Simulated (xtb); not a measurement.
xtb input (GFN2-xTB):

```bash
xtb mol.xyz --gfn 2 --ohess tight --chrg 0 --uhf 1
```
mol.xyz:
```
11

C     -2.89563223    -0.31514965     0.02401882
C     -1.40480879    -0.30590381    -0.02257285
C     -0.64648619    -1.50299250     0.03596251
C      0.72343476    -1.26901448     0.02830405
Se     1.18421809     0.49593653    -0.04417125
C     -0.62096715     0.84763716    -0.02651055
H     -3.31387335     0.70083842     0.07406101
H     -3.26010147    -0.84706322     0.95407911
H     -3.31760079    -0.82644278    -0.86996978
H     -1.04108231    -2.52563678     0.00760896
H     -0.99116300     1.87830615    -0.03359882
```

Output:

```
           -------------------------------------------------
          |                Calculation Setup                |
           -------------------------------------------------

           -------------------------------------------------
          |                 G F N 2 - x T B                 |
           -------------------------------------------------

        Reference                      10.1021/acs.jctc.8b01176
      * Hamiltonian:
        H0-scaling (s, p, d)           1.850000    2.230000    2.230000
        zeta-weighting                 0.500000
      * Dispersion:
        s8                             2.700000
        a1                             0.520000
        a2                             5.000000
        s9                             5.000000
      * Repulsion:
        kExp                           1.500000    1.000000
        rExp                           1.000000
      * Coulomb:
        alpha                          2.000000
        third order                    shell-resolved
        anisotropic                    true
        a3                             3.000000
        a5                             4.000000
        cn-shift                       1.200000
        cn-exp                         4.000000
        max-rad                        5.000000

          ...................................................
          :                      SETUP                      :
          :.................................................:
          :  # basis functions                  35          :
          :  # atomic orbitals                  34          :
          :  # shells                           18          :
          :  # electrons                        31          :
          :  max. iterations                   250          :
          :  Hamiltonian                  GFN2-xTB          :
          :  restarted?                      false          :
          :  GBSA solvation                  false          :
          :  PC potential                    false          :
          :  electronic temp.          300.0000000     K    :
          :  accuracy                    1.0000000          :
          :  -> integral cutoff          0.2500000E+02      :
          :  -> integral neglect         0.1000000E-07      :
          :  -> SCF convergence          0.1000000E-05 Eh   :
          :  -> wf. convergence          0.1000000E-03 e    :
          :  Broyden damping             0.4000000          :
          :  net charge                          0          :
          :  unpaired electrons                  1          :
          ...................................................

 iter      E             dE          RMSdq      gap      omega  full diag
   1    -16.4773029 -0.164773E+02  0.485E+00    2.91       0.0  T
   2    -16.4949695 -0.176665E-01  0.255E+00    3.19       1.0  T
   3    -16.4827713  0.121982E-01  0.182E+00    2.81       1.0  T
   4    -16.4945707 -0.117994E-01  0.967E-01    3.23       1.0  T
   5    -16.4996866 -0.511592E-02  0.281E-01    3.10       1.0  T
   6    -16.4998498 -0.163180E-03  0.140E-01    3.09       1.0  T
[...]
     3   6 C       10   1 H                                       1.0752257 (min)
     6   6 C       11   1 H                                       1.0757574

 * 3 distinct bonds (by element types)

   Z      Z             #   av. dist./Å        max./Å        min./Å
   1 H    6 C           5     1.0834885     1.0895340     1.0752257
   6 C    6 C           4     1.4062511     1.4925141     1.3370203
   6 C   34 Se          1     1.8672485     1.8672485     1.8672485

           -------------------------------------------------
          |               Frequency Printout                |
           -------------------------------------------------
 projected vibrational frequencies (cm⁻¹)
eigval :       -0.00    -0.00    -0.00     0.00     0.00     0.00
eigval :      105.81   201.94   273.57   295.74   390.27   486.55
eigval :      552.53   694.97   718.13   730.72   789.06   937.22
eigval :      996.29  1024.98  1089.98  1126.35  1299.45  1394.46
eigval :     1460.54  1467.35  1478.67  1568.10  3004.76  3016.34
eigval :     3038.56  3107.61  3121.22
 reduced masses (amu)
   1: 38.74   2: 21.03   3: 38.47   4: 45.52   5: 44.36   6: 29.30   7:  2.06   8: 11.92
   9: 14.98  10: 13.57  11: 36.20  12:  9.97  13: 17.91  14: 14.29  15:  2.37  16: 13.24
  17:  3.65  18:  9.72  19:  4.09  20:  4.29  21:  4.05  22:  3.08  23: 10.73  24:  3.27
  25:  8.98  26:  1.57  27:  4.66  28: 11.28  29:  1.94  30:  1.51  31:  1.69  32:  1.86
  33:  1.86
 IR intensities (km·mol⁻¹)
   1:  0.02   2:  0.44   3:  0.68   4:  0.32   5:  0.33   6:  0.13   7:  0.28   8:  0.27
   9:  2.97  10:  1.09  11:  3.21  12:  1.95  13:  7.39  14: 20.56  15: 16.51  16: 19.29
  17: 13.53  18:  1.12  19: 11.01  20:  4.87  21: 26.10  22:  5.78  23: 23.97  24:  4.58
  25: 16.51  26:  6.36  27: 36.52  28: 12.02  29: 18.90  30: 15.16  31: 15.07  32: 12.86
  33: 10.04
 Raman intensities (Ä⁴*amu⁻¹)
   1:  0.00   2:  0.00   3:  0.00   4:  0.00   5:  0.00   6:  0.00   7:  0.00   8:  0.00
   9:  0.00  10:  0.00  11:  0.00  12:  0.00  13:  0.00  14:  0.00  15:  0.00  16:  0.00
  17:  0.00  18:  0.00  19:  0.00  20:  0.00  21:  0.00  22:  0.00  23:  0.00  24:  0.00
  25:  0.00  26:  0.00  27:  0.00  28:  0.00  29:  0.00  30:  0.00  31:  0.00  32:  0.00
  33:  0.00
 output can be read by thermo (or use thermo option).
 writing <g98.out> molden fake output.
 recommended (thermochemical) frequency scaling factor: 1.0
           -------------------------------------------------
Molecule has the following symmetry elements: (sigma)
It seems to be the Cs point group
          |             Thermodynamic Functions             |
           -------------------------------------------------

cs  symmetry found (for desy threshold:  0.10E+00) used in thermo

          ...................................................
          :                      SETUP                      :
          :.................................................:
          :  # frequencies                          27      :
          :  # imaginary freq.                       0      :
          :  linear?                             false      :
          :  only rotor calc.                    false      :
          :  symmetry                               cs      :
          :  rotational number                       1      :
          :  scaling factor                  1.0000000      :
          :  rotor cutoff                   50.0000000 cm⁻¹ :
          :  imag. cutoff                  -20.0000000 cm⁻¹ :
          :.................................................:

    mode    ω/cm⁻¹     T·S(HO)/kcal·mol⁻¹    T·S(FR)/kcal·mol⁻¹   T·S(vib)
   ------------------------------------------------------------------------
       1    105.81    -0.99710 ( 95.25%)    -0.83428 (  4.75%)    -0.98936
       2    201.94    -0.63069 ( 99.63%)    -0.64291 (  0.37%)    -0.63074
       3    273.57    -0.46915 ( 99.89%)    -0.55300 (  0.11%)    -0.46924
       4    295.74    -0.42960 ( 99.92%)    -0.52993 (  0.08%)    -0.42969
   ------------------------------------------------------------------------

   temp. (K)  partition function   enthalpy   heat capacity  entropy
                                   cal/mol     cal/K/mol   cal/K/mol   J/K/mol
 298.15  VIB   11.9                 2202.921     16.412     12.281
         ROT  0.217E+06              888.752      2.981     27.403
         INT  0.258E+07             3091.673     19.393     39.684
         TR   0.167E+28             1481.254      4.968     40.788
         TOT                        4572.9269    24.3609    80.4717   336.6937

       T/K    H(0)-H(T)+PV         H(T)/Eh          T*S/Eh         G(T)/Eh
   ------------------------------------------------------------------------
    298.15    0.728742E-02    0.855907E-01    0.382347E-01    0.473560E-01
   ------------------------------------------------------------------------

         :::::::::::::::::::::::::::::::::::::::::::::::::::::
         ::                  THERMODYNAMIC                  ::
         :::::::::::::::::::::::::::::::::::::::::::::::::::::
         :: total free energy         -16.249764217564 Eh   ::
         ::.................................................::
         :: total energy              -16.297120169699 Eh   ::
         :: zero point energy           0.078303247869 Eh   ::
         :: G(RRHO) w/o ZPVE           -0.030947295735 Eh   ::
         :: G(RRHO) contrib.            0.047355952134 Eh   ::
         :::::::::::::::::::::::::::::::::::::::::::::::::::::

optimized geometry written to: xtbopt.xyz

           -------------------------------------------------
          | TOTAL ENERGY              -16.297120169699 Eh   |
          | TOTAL ENTHALPY            -16.211529498969 Eh   |
          | TOTAL FREE ENERGY         -16.249764217564 Eh   |
          | GRADIENT NORM               0.000263719688 Eh/α |
          | HOMO-LUMO GAP               3.146515844213 eV   |
           -------------------------------------------------

------------------------------------------------------------------------
------------------------------------------------------------------------
 total:
 SCF:
 ANC optimizer:
 analytical hessian:
Note: The following floating-point exceptions are signalling: IEEE_UNDERFLOW_FLAG IEEE_DENORMAL
normal termination of xtb
```
